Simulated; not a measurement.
Values are calculated unless marked as measured or tabulated.
All-electron atom: Br II in [Ar] 3d10 4s2 4p2 4f2 (not the ground configuration).

Level of theory: non-relativistic Kohn-Sham, MS2 meta-GGA, spin-polarised, spherical densities, point nucleus; open shells are filled with parallel spins first; meta-GGA in the generalised Kohn-Sham scheme (a radial shooting solver on a logarithmic mesh with Libxc functionals).

Energy parts (hartree):
part                       energy
total                 -2571.74890
kinetic                2570.28871
electron-nucleus      -6116.00996
Hartree                1063.98112
exchange-correlation    -90.00877

Orbitals (lengths in bohr, moments of r in powers of bohr):
orbital  occ.  eigenvalue (hartree)     <r^2>
1s up       1             -482.8146  0.002553
1s down     1             -482.8084  0.002553
2s up       1             -63.17623   0.04398
2s down     1             -63.17535   0.04398
2p up       3             -56.90921   0.03412
2p down     3             -56.90387   0.03412
3s up       1              -9.65966    0.3600
3s down     1              -9.65454    0.3600
3p up       3              -7.44687    0.3764
3p down     3              -7.43921    0.3759
3d up       5              -3.56827    0.4251
3d down     5              -3.55607    0.4209
4s up       1              -1.65855     2.820
4s down     1              -1.54307     2.812
4p up       2              -1.15426     3.582
4p down     0              -1.04138     3.646
4d up       0              -0.45040     7.874
4d down     0              -0.36170     8.342
4f up       2              -0.12073     45.35
5s up       0              -0.40733     17.80
5p up       0              -0.30156     24.71

The highest occupied level is 4f up at -3.285 eV. The configuration is held as typed, so some empty levels lie below it. The electron density at the nucleus is 2.962e+04 e/bohr^3.

The run behind this took 0.21 s of wall time on one thread (processor not recorded).
